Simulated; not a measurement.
Species: Mt. Configuration: [Hg] 5f14 6p4 6d7 7s2 6f2 (a chosen configuration; the ground configuration is not known). Method: scalar-relativistic Kohn-Sham, PBE, spin-polarised, spherical densities, point nucleus; open shells are filled with parallel spins first (spin-orbit coupling, left out, can overturn this in heavy ions); computed with a radial shooting solver on a logarithmic mesh with Libxc functionals.

Normalised radial functions P(r) = r R(r), r in bohr:

r         5f down  6p down    6d up
0.002706   0.0000   0.0237   0.0003
0.003227   0.0000   0.0306   0.0005
0.003879   0.0000   0.0398   0.0008
0.004625   0.0000   0.0509   0.0013
0.005515   0.0001   0.0646   0.0020
0.006577   0.0001   0.0813   0.0031
0.007842   0.0002   0.1011   0.0048
0.009352   0.0004   0.1240   0.0074
0.01115    0.0007   0.1492   0.0113
0.0133     0.0013   0.1754   0.0171
0.01598    0.0025   0.2009   0.0260
0.01906    0.0045   0.2194   0.0382
0.02273    0.0081   0.2265   0.0549
0.0271     0.0144   0.2152   0.0770
0.03232    0.0250   0.1787   0.1047
0.03853    0.0425   0.1122   0.1370
0.04595    0.0705   0.0160   0.1710
0.05479    0.1135  -0.1001   0.2004
0.06586    0.1795  -0.2187   0.2162
0.07853    0.2667  -0.2942   0.2046
0.09365    0.3769  -0.2944   0.1556
0.1117     0.5017  -0.1943   0.0647
0.1332     0.6214  -0.0021  -0.0590
0.1588     0.7034   0.2258  -0.1879
0.1893     0.7060   0.3924  -0.2779
0.2258     0.5899   0.3976  -0.2823
0.2714     0.3202   0.1844  -0.1679
0.3236    -0.0610  -0.1629   0.0360
0.3859    -0.5002  -0.4858   0.2627
0.4601    -0.9045  -0.6001   0.4151
0.5487    -1.1806  -0.4071   0.4117
0.6543    -1.2733   0.0379   0.2307
0.7802    -1.1875   0.5549  -0.0785
0.9303    -0.9766   0.9444  -0.4218
1.118     -0.7020   1.0896  -0.7130
1.333     -0.4547   0.9852  -0.8606
1.59      -0.2615   0.7401  -0.8642
1.896     -0.1326   0.4689  -0.7520
2.261     -0.0585   0.2500  -0.5755
2.696     -0.0219   0.1105  -0.3875
3.215     -0.0068   0.0395  -0.2280
3.834     -0.0017   0.0111  -0.1158
4.608     -0.0003   0.0022  -0.0471
5.495     0.0000   0.0003  -0.0165
6.552     0.0000   0.0000  -0.0047
7.813     0.0000   0.0000  -0.0010
9.316     0.0000   0.0000  -0.0002
11.11     0.0000   0.0000  0.0000
13.25     0.0000   0.0000  0.0000
15.8      0.0000   0.0000  0.0000
18.99     0.0000   0.0000  0.0000
22.64     0.0000   0.0000  0.0000
27         0.0000   0.0000  0.0000
32.19      0.0000   0.0000  0.0000

5f down: eigenvalue -70.145 eV, 1 radial node at r = 0.315 bohr, <r> = 0.766 bohr, 90 % of the charge inside 1.16 bohr. 6p down: eigenvalue -67.455 eV, 4 radial nodes at r = 0.0471, 0.133, 0.299, 0.646 bohr, <r> = 1.23 bohr, 90 % of the charge inside 1.76 bohr. 6d up: eigenvalue -22.581 eV, 3 radial nodes at r = 0.123, 0.315, 0.749 bohr, <r> = 1.72 bohr, 90 % of the charge inside 2.54 bohr.

Time and hardware: the calculation behind this took 0.5 s (wall time) on one thread (processor not recorded).
